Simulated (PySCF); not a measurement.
## Computed properties of C4H8O2, SMILES C1COCCO1

1,4-dioxane (C4H8O2), SMILES C1COCCO1, here in the twist-boat conformer, not the lower-energy, centrosymmetric chair that the real molecule mainly adopts. The structure is a stationary point at PBE0-D3(BJ)/def2-SVP. All values are those of the twist-boat. All values are computed for the isolated molecule unless a solvent is named; none is compared with measurement here.

**Structure.** The optimised structure has D2 symmetry. All 36 harmonic modes at PBE0-D3(BJ)/def2-SVP (PySCF) are real, so it is a minimum. With heavy atoms numbered as in [CH2:1]1[CH2:2][O:3][CH2:4][CH2:5][O:6]1, the shortest bond between them is C1–O6 at 1.409 Å and the longest C4–C5 at 1.514 Å.

**Vibrations.** The strongest infrared lines (harmonic, unscaled, degenerate partners summed) lie at 1226 cm⁻¹ (168 km/mol, C 49 %, O 27 %, H 24 %), 3018 cm⁻¹ (161 km/mol, H 94 %), 1294 cm⁻¹ (111 km/mol, H 66 %, O 18 %, C 15 %). The softest mode is at 100 cm⁻¹ and the zero-point energy is 77.0 kcal/mol.

**Electronic structure.** ωB97X/def2-TZVP (PySCF) places the frontier levels at -9.58 and 3.28 eV, a gap of 12.86 eV, and gives a dipole moment of 0.00 D and a mean polarisability of 52.9 bohr³. PBE/def2-TZVP (PySCF) at the same geometry gives -5.59 and 0.43 eV, so its gap is 6.84 eV narrower. An orbital gap is neither the optical nor the fundamental gap.

**Excitations.** TDDFT-CAM-B3LYP/def2-SVPD (PySCF) has S1 at 6.95 eV (178 nm, f = 0.000, dark); the most intense of the 10 singlets computed lies at 8.61 eV (f = 0.03). T1 (TDA) is at 6.82 eV. TDDFT-PBE/def2-SVPD (PySCF) puts S1 at 5.63 eV. No vertical singlet excitation falls in the visible range (under 3.1 eV).

**NMR.** GIAO shifts at KT2/pcSseg-1 (PySCF) (non-relativistic, atoms alike by connectivity averaged): ¹³C at 68.1 ppm against TMS; ¹H at 4.4 ppm against TMS.

**Solvation.** SMD-B3LYP/def2-SVP (PySCF) gives -4.7 kcal/mol in water, -4.8 kcal/mol in tetrahydrofuran, -6.2 kcal/mol in methanol (1 M in both phases, gas-phase geometry); of these solvents methanol holds the molecule best.
